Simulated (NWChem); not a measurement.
```csv
,SMILES,formula,geometry optimised at
A,[F][AlH][AsH2],AlAsH3F,PBE0/def2-SVP
B,[NH2][Ga]([Cl])[Br],GaNH2BrCl,B3LYP/6-31G* (spherical d)
C,[Be]([F])[NH2],BeNH2F,PBE0-D3(BJ)/def2-TZVP
D,[GeH3][Mg][SeH],MgGeH4Se,PBE0/def2-SVP
```

Task: Rank by dipole moment, lowest first, as NWChem gives it at Hartree-Fock/aug-pcseg-1. Flexible species stand in one conformer each, which need not be the lowest.

Result: D (0.92 D), A (1.48 D), C (2.15 D), B (2.51 D)
